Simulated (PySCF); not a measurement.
ClF3H2Si2, SMILES [Si](F)([SiH2]Cl)(F)F. Heavy atoms are numbered as in [Si:1]([F:2])([F:3])([F:4])[SiH2:5][Cl:6]. Hydrogens are named by the atom that carries them.

The structure is a stationary point at B3LYP-D3(BJ)/def2-SVP. This is a generated structure with no PubChem entry under its InChIKey; it may be hypothetical. One conformer was computed; it need not be the lowest.

Computed with PBE/def2-TZVP in PySCF.

ESP charges are fitted to the potential on shells at 1.4 to 2.0 van der Waals radii. Atomic charges (e), one atom of each kind:

| atom | Löwdin | meta-Löwdin | IAO | Mulliken | ESP fit |
|---|---|---|---|---|---|
| Si1 | -0.21 | 1.39 | 1.52 | 0.79 | 0.71 |
| F2 | 0.04 | -0.46 | -0.50 | -0.26 | -0.22 |
| Si5 (SiH2) | -0.13 | 0.36 | 0.43 | 0.16 | -0.13 |
| Cl6 | 0.23 | -0.26 | -0.28 | -0.20 | -0.05 |
| H on Si5 | -0.02 | -0.05 | -0.08 | 0.01 | 0.07 |

Q: Give the Mayer and Wiberg (Löwdin basis) orders of the bonds. (An estimate is asked for; the answer gives what the named calculation found.)

A: 
```
bond     Mayer  Wiberg
-------  -----  ------
Si1–F2    1.16    1.75
Si1–F3    1.17    1.76
Si1–F4    1.17    1.76
Si1–Si5   0.90    1.05
Si5–Cl6   1.17    1.85
```
